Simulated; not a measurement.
A set of 12 reactions (isomerisation), with CCSD(T)/CBS values in kJ/mol:

| reaction | ΔE |
| --- | --- |
| `C[Si@H]1S[C@H]1F` → `F/C(S)=C\[SiH3]` | 100.8 |
| `N#CC1C=CCC1` → `Cc1cccnc1` | -66.9 |
| `CB([SiH3])CF` → `BC(C)(F)[SiH3]` | 38.0 |
| `C1=NCC1` → `C#CNC` | 64.1 |
| `C=CCCCCCCCC` → `CC(C)(C)/C=C/C(C)(C)C` | -51.4 |
| `CN1[SiH2]C1F` → `C[SiH2]/N=C/F` | -173.6 |
| `C#C[CH](F)[SnH3]` → `FC1=[CH][SnH2][CH2]1` | -126.9 |
| `NC(F)([SiH3])S` → `CS[SiH](N)F` | -411.7 |
| `CC1B[SiH2]S1` → `S[SiH]1BCC1` | -3.9 |
| `CC(N)=O` → `NC1CO1` | 174.3 |
| `C[SiH2]C=N` → `CN1C[SiH2]1` | 76.6 |
| `COC(O)C=O` → `C1OCOCO1` | 25.5 |

Gas-phase electronic energies from the program, PBE0-D4/def2-TZVP geometries. CCSD(T)/CBS is the MP2 limit (def2-TZVPP, def2-QZVPP) plus CCSD(T) − MP2 in def2-TZVPP, frozen cores. Double bonds are as drawn, so ΔE can hold a change between cis and trans. Functionals use def2-TZVPP. B3LYP here is the variant with VWN-RPA as its local correlation; programs differ in this. def2 core potentials past Kr. For Sn outer-core shells are correlated without core-valence functions, which leaves a few kJ/mol of doubt a bond. Each species was taken in one conformer, which may not be the lowest.

(1) Give the mean, mean absolute and largest difference (level minus CCSD(T)/CBS, kJ/mol) for: PBE-D4, r2SCAN-D4, PBE0-D4, ωB97X-V, B2PLYP, PBE, PBE0, B3LYP, CCSD/def2-TZVPP, CCSD(T)/def2-TZVPP, MP2/def2-QZVPP, SCS-MP2/def2-QZVPP, HF/CBS(def2), CCSD/CBS(def2). (Best estimate.)

The largest T1 diagnostic in the set is 0.014, for `CC(N)=O` (customary mark 0.02).

CCSD(T)/CBS is a level of theory with its own doubt, and the functionals carry their triple-zeta basis error, so these figures describe this set and don't rank the functionals.

## Answers

(1) The calculation gave: 
```tsv
level	mean	mean absolute	largest
PBE-D4	1.7	10.3	33.6
r2SCAN-D4	-2.5	6.7	-34.6
PBE0-D4	-0.5	10.8	-28.9
ωB97X-V	1.5	6.3	17.7
B2PLYP	0.3	7.3	-15.7
PBE	2.3	10.3	32.2
PBE0	-0.2	10.5	-27.8
B3LYP	1.7	12.0	-27.4
CCSD/def2-TZVPP	1.8	4.9	14.6
CCSD(T)/def2-TZVPP	1.0	3.7	9.5
MP2/def2-QZVPP	-4.4	6.1	-14.7
SCS-MP2/def2-QZVPP	-0.5	4.2	9.2
HF/CBS(def2)	2.1	17.1	30.0
CCSD/CBS(def2)	0.8	2.9	8.7
```

Wall-clock times of runs on species here (9 to 30 atoms): PBE-D4/def2-TZVPP single point (24 runs), 1 to 17 s each on 2 to 4 threads, plus one NVIDIA H100 GPU for 4 of the runs; r2SCAN-D4/def2-TZVPP single point (24 runs), 1.6 to 19 s each on 2 to 4 threads, plus one NVIDIA H100 GPU for 4 of the runs; PBE0-D4/def2-TZVP relaxation (24 runs), 8.5 to 93 s each on 2 to 4 threads, plus one NVIDIA H100 GPU for 5 of the runs; CCSD(T)/def2-TZVPP single point (24 runs), 6.5 s to 7.7 min each on 2 to 4 threads, plus one NVIDIA H100 GPU for 5 of the runs. They ran on various AMD EPYC, Arm Neoverse and Intel Xeon processors (where recorded). Some hosts and some GPUs were shared with other jobs. The program was a development build.
